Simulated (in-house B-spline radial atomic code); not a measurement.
## Binding energies in Fr2+

NIST's tabulated ground configuration is [Xe] 4f14 5d10 6s2 6p5; each binding energy is the energy of the ion with one electron taken from that subshell, relaxed, less that of the parent. Level of theory: Dirac-Kohn-Sham B3LYP, spherical fractional occupations, Fermi nucleus of rms radius 5.6951 fm; calculated with a B-spline radial code for spherical atoms. Energies include first-order Breit, QED and recoil terms.

Caution: exact exchange at fractional occupations of open shells leaves self-interaction of up to several eV.

```csv
subshell,X-ray name,binding energy (eV),-ε (eV),relaxation (eV)
1s,K,101360,101264.9,-634.0
2s,L1,18593.4,18557.2,-115.8
2p1/2,L2,17941,17866.3,-152.1
2p3/2,L3,15041.3,14956.4,-130.7
3s,M1,4622,4604.7,-34.1
3p1/2,M2,4310.3,4289.2,-37.0
3p3/2,M3,3654.1,3627.4,-35.6
3d3/2,M4,3151.6,3114.5,-43.0
3d5/2,M5,3015.5,2976.8,-42.6
4s,N1,1146.8,1134.6,-16.1
4p1/2,N2,1007,994.4,-16.1
4p3/2,N3,841.2,826.4,-16.4
4d3/2,N4,614.7,599.1,-16.4
4d5/2,N5,584,567.8,-16.6
4f5/2,N6,287.3,270.2,-16.8
4f7/2,N7,279.9,262.5,-16.9
5s,O1,251.3,243.0,-9.1
5p1/2,O2,199.1,190.9,-8.8
5p3/2,O3,163.5,154.8,-8.8
5d3/2,O4,86.9,78.93,-7.96
5d5/2,O5,81.96,73.89,-7.99
6s,P1,50.58,45.46,-5.23
6p,-,32.72,27.93,-4.82
```

Relaxation = -ε minus the binding energy without Breit, QED and recoil terms. With a density functional, K lines can miss by some tenths of a per cent, more in light atoms. For a density functional the relaxation so defined is negative, because -ε of a Kohn-Sham level is smaller than the binding energy.

Emission lines follow as differences of binding energies, with λ = 12398.42 eV·Å / E:

```tsv
line	holes	energy (eV)	wavelength (Å)
K-L3	1s → 2p3/2	86318.9	0.14364
K-L2	1s → 2p1/2	83419.2	0.14863
K-M3	1s → 3p3/2	97706.1	0.1269
L3-M5	2p3/2 → 3d5/2	12025.8	1.031
L2-M4	2p1/2 → 3d3/2	14789.4	0.83833
L1-M3	2s → 3p3/2	14939.3	0.82992
L3-M1	2p3/2 → 3s	10419.3	1.1899
L2-N4	2p1/2 → 4d3/2	17326.3	0.71558
M5-N7	3d5/2 → 4f7/2	2735.6	4.5322
M4-N6	3d3/2 → 4f5/2	2864.3	4.3286
```

(1) What screening constant σ does Moseley's law, E = (3/4)·13.6057 eV·(Z - σ)², need for K-L3?

Moseley's non-relativistic formula needs a falling, then negative, screening constant for heavy elements, because relativity binds the 1s electron more strongly than the formula allows.

(2) What does it cost to remove both a 1s and a 5d3/2 electron?

(3) What does it cost to remove both a 3d5/2 and a 5p1/2 electron?

(4) What does it cost to remove both a 4f5/2 and a 6p electron?

Answers

(1) σ = -4.97.

(2) 101470 eV, which is 21.13 eV more than the two single binding energies together.

(3) 3239.4 eV, which is 24.83 eV more than the two single binding energies together.

(4) 332.52 eV, which is 12.5 eV more than the two single binding energies together.

Run times: 37 timed runs behind this took 1.2 to 1.7 s of wall time each (median 1.3 s), on one thread (processor not recorded).
